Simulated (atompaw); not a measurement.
Building the PAW (atompaw) potential for Si (PBEsol, scalar-relativistic).

- Element: Si (Z = 14)
- Generator: atompaw 4.2.0.5
- Type: PAW
- Functional: PBEsol
- Relativity: scalar-relativistic
- Frozen core: [Ne]
- Valence charge: 4
- Reference configuration: 3s2 3p2
- Partial waves: 3s (bound): rc 2.50 bohr; 3s channel at -0.25 Ry: rc 1.85 bohr; 3p (bound): rc 2.50 bohr; 3p channel at 0.6 Ry: rc 2.50 bohr; 3d channel at 0.35 Ry: rc 2.50 bohr; 3d channel at 2.15 Ry: rc 2.05 bohr
- Local potential: troulliermartins scheme with l = 3 at 0 Ry, radius 2.35 bohr
- Core correction: smooth core density matched at 1.95 bohr
- Augmentation charge: sinc compensation charge, radius 1.85 bohr; PAW radius 2.50 bohr; waves and projectors: custom polynom2 7 10 vanderbiltortho

All-electron outer shells of the reference configuration (PBEsol, scalar-relativistic, ld1.x):

```csv
shell,level (eV),outermost node (bohr),outermost maximum (bohr)
2s,-139.13,0.15,0.45
2p,-95.42,–,0.39
3s,-10.77,0.72,1.80
3p,-4.06,0.72,2.17
```

Q: Estimate the cutoffs (Ry, on a coarse ladder) from which the occupation-weighted sum of valence levels, in a spherical-Bessel basis at the reference potential, stays within 10 and 1 mRy of its value at 400 Ry.

A: 12 Ry and 30 Ry.

Q: Does the potential have ghost states?

A: No extra level below or beside the all-electron valence levels (s, p, d, f tested). The logarithmic derivative shows an extra or strongly shifted pseudo pole above the reference energy (s near 0.18 Ry).

Q: Is the overlap operator S = 1 + Σ q|β⟩⟨β| positive definite (Bessel basis up to 400 Ry)?

A: Yes: its lowest eigenvalue is 0.36 (s channel).

Q: Which valence shell sets the plane-wave cutoff?

A: 3p: its level needs 25 Ry to come within 1 mRy, against 10 Ry for 3s.

Run time: the atompaw run behind this needed 2.8 s on one thread (processor not recorded).
